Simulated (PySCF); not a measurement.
## A survey of 29Si NMR shifts

Calculated, not measured (PySCF): PBE0/pcSseg-1 with gauge-including orbitals, geometry from GFN2-xTB. Fast rotation and ring inversion assumed for equivalent nuclei, single conformer, relativity neglected, isolated molecule.

Shieldings were converted by a linear fit to measured shifts: 29Si: δ = 279.94 − 0.822σ (rms 8.9 ppm, 72 shifts, 25.8 ppm with the 6 outliers that the fit left out vs TMS, solution or neat liquid). Occasional misses reach two or three times the rms, and more in compound classes unlike the fitted ones.

Give the 29Si shifts of `CO[SiH2]O[Si@H](N)[SiH2][SiH3]`, `N#C[Si]1(P)[SiH2][SiH2][SiH2]1`, `CCS[C@@H]1C[Si@H]1C1CC1`, `C[C@@H](F)C[SiH2]F`, `CC(=S)[SiH2][SiH3]`.

Results:


```json
{"compound": "[CH3:1][O:2][SiH2:3][O:4][Si@H:5]([NH2:6])[SiH2:7][SiH3:8]", "environment": "Si5: silicon bonded to N, O, Si, H", "δ (ppm)": "-22.8"}
{"compound": "[CH3:1][O:2][SiH2:3][O:4][Si@H:5]([NH2:6])[SiH2:7][SiH3:8]", "environment": "Si3: silicon bonded to 2 O, 2 H", "δ (ppm)": "-37.8"}
{"compound": "[CH3:1][O:2][SiH2:3][O:4][Si@H:5]([NH2:6])[SiH2:7][SiH3:8]", "environment": "Si8: silicon bonded to Si, 3 H", "δ (ppm)": "-103.7"}
{"compound": "[CH3:1][O:2][SiH2:3][O:4][Si@H:5]([NH2:6])[SiH2:7][SiH3:8]", "environment": "Si7: silicon bonded to 2 Si, 2 H", "δ (ppm)": "-118.1"}
{"compound": "[N:1]#[C:2][Si:3]1([PH2:4])[SiH2:5][SiH2:6][SiH2:7]1", "environment": "Si3: silicon bonded to C, P, 2 Si, in a 4-membered ring", "δ (ppm)": "-46.0"}
{"compound": "[N:1]#[C:2][Si:3]1([PH2:4])[SiH2:5][SiH2:6][SiH2:7]1", "environment": "Si5/7: silicon bonded to 2 Si, 2 H, in a 4-membered ring (×2)", "δ (ppm)": "-67.6"}
{"compound": "[N:1]#[C:2][Si:3]1([PH2:4])[SiH2:5][SiH2:6][SiH2:7]1", "environment": "Si6: silicon bonded to 2 Si, 2 H, in a 4-membered ring", "δ (ppm)": "-88.2"}
{"compound": "CCS[C@@H]1C[Si@H]1C1CC1", "environment": "silicon bonded to 3 C, H, in a 3-membered ring", "δ (ppm)": "-85.5"}
{"compound": "C[C@@H](F)C[SiH2]F", "environment": "silicon bonded to C, F, 2 H", "δ (ppm)": "-0.1"}
{"compound": "[CH3:1][C:2](=[S:3])[SiH2:4][SiH3:5]", "environment": "Si4: silicon bonded to C, Si, 2 H", "δ (ppm)": "-64.3"}
{"compound": "[CH3:1][C:2](=[S:3])[SiH2:4][SiH3:5]", "environment": "Si5: silicon bonded to Si, 3 H", "δ (ppm)": "-98.4"}
```

Cost: 5 timed runs behind this (PBE0/pcSseg-1 NMR shielding; inputs of 13 to 23 atoms) took 11 s to 3 min of wall time each (median 50 s), on one thread of Arm Neoverse V1 or Intel Xeon at 2.5 GHz (where recorded). Some hosts were shared, so the times are rough.
